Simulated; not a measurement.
Species: Rg. Configuration: [Rn] 5f14 6d10 7s1 (a chosen configuration; the ground configuration is not known).

Calculated with a radial shooting solver on a logarithmic mesh with Libxc functionals: scalar-relativistic Kohn-Sham, r2SCAN, spin-polarised, spherical densities, finite nucleus; open shells are filled with parallel spins first (spin-orbit coupling, left out, can overturn this in heavy ions); meta-GGA in the generalised Kohn-Sham scheme; Fermi nuclear charge, rms radius 6.05 fm (estimated from 0.836 A^(1/3) + 0.57 fm).

Energy parts (eV):
part                       energy
total                 -1245929.80
kinetic                1635951.84
electron-nucleus      -3309233.49
Hartree                 445595.36
exchange-correlation    -18243.51

Orbitals (lengths in bohr, moments of r in powers of bohr; r(max) is where P^2 peaks):
orbital  occ.  eigenvalue (eV)   <1/r>    r(max)
1s up       1        -187667.2   182.8  0.005400
1s down     1        -187667.2   182.8  0.005400
2s up       1        -38070.46   43.18   0.03491
2s down     1        -38070.45   43.18   0.03491
2p up       3        -28789.67   30.99   0.03223
2p down     3        -28789.67   30.99   0.03223
3s up       1        -10190.17   15.42    0.1009
3s down     1        -10190.16   15.42    0.1009
3p up       3        -7705.579   12.13    0.1092
3p down     3        -7705.570   12.13    0.1092
3d up       5        -6162.848   10.92   0.09054
3d down     5        -6162.841   10.92   0.09054
4s up       1        -2898.141   6.737    0.2238
4s down     1        -2898.124   6.737    0.2238
4p up       3        -2092.534   5.512    0.2496
4p down     3        -2092.513   5.512    0.2496
4d up       5        -1502.852   4.929    0.2524
4d down     5        -1502.831   4.929    0.2524
4f up       7        -951.9319   4.565    0.2133
4f down     7        -951.9140   4.565    0.2133
5s up       1        -739.6618   3.167    0.4478
5s down     1        -739.6491   3.167    0.4479
5p up       3        -474.5520   2.604    0.5113
5p down     3        -474.5336   2.604    0.5112
5d up       5        -260.6294   2.225    0.5623
5d down     5        -260.5930   2.225    0.5623
5f up       7         -63.9883   1.780    0.6248
5f down     7         -63.9501   1.780    0.6248
6s up       1        -127.4704   1.432    0.8933
6s down     1        -127.4704   1.432    0.8936
6p up       3         -57.3920   1.091     1.086
6p down     3         -57.3763   1.093     1.086
6d up       5          -6.7722  0.7023     1.447
6d down     5          -6.2501  0.7125     1.435
7s up       1          -9.0546  0.5007     2.159
7s down     0          -7.8209  0.4985     2.150

The highest occupied level is 6d down at -6.250 eV. The configuration is held as typed, so some empty levels lie below it. The density falls to 0.001 e/bohr^3 at r = 4.32 bohr. Summed over all electrons, <r^2> = 77.52 bohr^2, which gives a Langevin (diamagnetic) susceptibility term of -61.4 x 10^-6 cm^3/mol.

Run time: the run behind this took 0.49 s (wall time) on one thread (processor not recorded).
